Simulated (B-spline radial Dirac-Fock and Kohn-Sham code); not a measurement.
## Cf²¹⁺: scattering cross sections and density moments

System: californium as Cf²¹⁺, [Xe] 4f14 5d9.

The computed values come from a radial B-spline solver: Dirac-Fock orbitals of the configuration average with a finite nucleus.

- Sum of ⟨r⟩: 24.23 bohr
- Sum of ⟨r²⟩: 12.63 bohr²
- Sum of ⟨1/r⟩: 867.29 per bohr
- Langevin diamagnetic susceptibility: -10.0 × 10⁻⁶ cm³/mol
- Lamb shielding (α²/3)Σ⟨1/r⟩: 15390 ppm

Coherent scattering is the Thomson cross section weighted by f₀², without anomalous dispersion; incoherent scattering is Klein-Nishina weighted by S. The Lamb formula is the non-relativistic shielding expression. Electron correlation is left out. A dash stands where the photon energy is too low for the impulse approximation behind that column.

| hν (keV) | coherent (b) | incoherent (b) | incoherent per electron (b) |
| --- | --- | --- | --- |
| 1 | 3913 | – | – |
| 2 | 3824 | – | – |
| 10 | 2286 | 8.141 | 0.106 |
| 20 | 1180 | 15.93 | 0.207 |
| 30 | 707.8 | 20.72 | 0.269 |
| 100 | 115.7 | 29.49 | 0.383 |
| 200 | 35.16 | 27.83 | 0.361 |
| 500 | 6.620 | 21.39 | 0.278 |

Incoherent scattering overtakes coherent scattering between 200 and 500 keV.
